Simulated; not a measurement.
All-electron atom: Rn3+ in [Xe] 4f14 5d9.75 6s2 6p3 7p0.25 (fractional occupations, a model configuration). Method: Dirac Kohn-Sham, PBEsol, spin-unpolarised, spherical densities, finite nucleus; open shells are shared between the two j in proportion to 2j + 1; Fermi nuclear charge, rms radius 5.6915 fm; computed with a radial shooting solver on a logarithmic mesh with Libxc functionals.

Spin-orbit splittings of the eigenvalues, e(l+1/2) - e(l-1/2), with zeta = 2 splitting/(2l+1) and mean radii in bohr:

shell,occ.,splitting (eV),zeta (eV),<r> j=l-1/2,<r> j=l+1/2
2p,6,2749,1833,0.05103,0.06046
3p,6,621.7,414.5,0.1533,0.1704
3d,10,130.2,52.09,0.1475,0.1526
4p,6,156.4,104.3,0.3563,0.3916
4d,10,29.15,11.66,0.3924,0.4034
4f,14,7.046,2.013,0.4043,0.4101
5p,6,32.92,21.95,0.8099,0.8933
5d,9.75,4.520,1.808,1.047,1.080
6p,3,5.050,3.367,1.984,2.190
7p,0.25,1.173,0.7821,4.351,4.689

The calculation behind this took 0.2 s on one thread (processor not recorded).
